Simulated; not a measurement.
Gas-phase electronic energies from the program, PBE0-D4/def2-TZVP geometries. CCSD(T)/CBS is the MP2 limit (def2-TZVPP, def2-QZVPP) plus CCSD(T) − MP2 in def2-TZVPP, frozen cores. DFT in def2-TZVPP. Elements past krypton have def2 core potentials. For Mo outer-core shells are correlated without core-valence functions, which leaves a few kJ/mol of doubt a bond. Each species was taken in one conformer, which may not be the lowest.

Consider the isomerisation: `C[O][Mo](=[NH])(=[NH])[N](C)C` → `C[N]=[Mo]([NH2])(=[N]C)[O]C`.

| level | ΔE (kJ/mol) |
| --- | --- |
| BLYP-D4 | -39.0 |
| PBE0-D4 | -42.0 |
| PBE0 | -45.6 |
| r2SCANh | -41.6 |
| LC-ωPBE | -42.4 |
| RPA@PBE/def2-TZVPP | -29.9 |
| MP2/def2-TZVPP | -48.6 |
| CCSD/def2-TZVPP | -38.9 |

What does CCSD(T)/CBS give? (An estimate is asked.)

The calculation gave: -36.9 kJ/mol. The listed levels differ from it by -2.1, -5.1, -8.7, -4.7, -5.5, 7.0, -11.7, -2.0 kJ/mol.

Largest T1 diagnostic among the species: 0.020.

The D4 term adds +6.8 kJ/mol with B3LYP and +3.5 kJ/mol with PBE0; it sums over pairs of atoms, weighted by their polarisabilities, and B3LYP, whose exchange is more repulsive, gets the larger term. Leaving LDA and LC-ωPBE aside and taking each functional with its dispersion term where it has one, the values, not all of them listed here, spread over 11.9 kJ/mol, from B2PLYP to ωB97M-V. LDA lies +8.3 kJ/mol from PBE without D4.

B3LYP here is the variant with VWN-RPA as its local correlation; programs differ in this.

CCSD(T)/CBS has its own doubt, a few kJ/mol and more with outer-core shells, so smaller differences from it don't rank the levels.

Wall-clock times of runs on species here (19 atoms): BLYP-D4/def2-TZVPP single point (2 runs), 3.3 to 9 s each; PBE0-D4/def2-TZVPP single point (2 runs), 3.9 to 13 s each; wB97M-V/def2-TZVPP single point (2 runs), 8 to 22 s each; PBE0-D4/def2-TZVP relaxation (2 runs), 49 s to 4.1 min each. They ran on one NVIDIA H100 GPU, with 4 threads of AMD EPYC 7R13. The hosts and some GPUs were shared with other jobs. The program was a development build.
